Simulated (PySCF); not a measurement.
States of one metal complex from SC-NEVPT2 in the d shell, PySCF, above the ground state:

```
2S+1  degeneracy  energy / cm⁻¹  f (electric dipole)
   3           1              0                    –
   3           3           6314                    0
   3           3          10593              1.0e-03
   1           2          11448                    –
   1           3          17110                    –
   3           3          18124              2.9e-03
   1           1          18986                    –
   1           3          21085                    –
   1           2          24731                    –
   1           3          25826                    –
   1           1          42484                    –
```

Task: Which of these complexes, all computed at model or optimised geometries, gave the data?
A. TiCl2 (d2, linear)
B. [MoBr6]2- (d2, octahedral)
C. [VBr4]- (d2, tetrahedral)
D. [Ti(NCH)3]2+ (d2, trigonal planar)

Result: C. [VBr4]- (d2, tetrahedral) has 3A2, then 3T2 at 6314, 3T1 at 10593 cm⁻¹ (NEVPT2). The others: [MoBr6]2- (d2, octahedral) has 3T1g, then 1T2g at 7650, 1Eg at 7832 cm⁻¹ (NEVPT2); TiCl2 (d2, linear) has 3Δg, then 3Σg- at 4296, 3Φg at 5042 cm⁻¹ (NEVPT2); [Ti(NCH)3]2+ (d2, trigonal planar) has 3A2', then 3E'' at 1740, 3A1'' at 5511 cm⁻¹ (NEVPT2).

The d shell alone is too small an active space for [MoBr6]2- (an active orbital has only 0.58 squared overlap with the free ion's shell): its levels, fitted parameters, g values and moments show what this model gives and aren't sound predictions.

The d shell alone is too small an active space for TiCl2 (an active orbital has only 0.69 squared overlap with the free ion's shell): its levels, fitted parameters, g values and moments show what this model gives and aren't sound predictions.

On [VBr4]-: No frequencies were computed for the optimised geometry. Charge-transfer states lie outside this active space and may come lower than some of these levels. NEVPT2 lifts 3T2 from 5407 to 6314 cm⁻¹; on the d shell alone such lifts tend to overshoot. NEVPT2 on the d shell alone tends to put d–d bands too high for such charged or covalently bound ions.

Cost: 4 timed runs behind this (inputs of 3 to 10 atoms) took 6.7 s to 2.5 min of wall time each, on one thread of various Arm Neoverse and Intel Xeon processors. The hosts were shared with other jobs, which can slow a run.
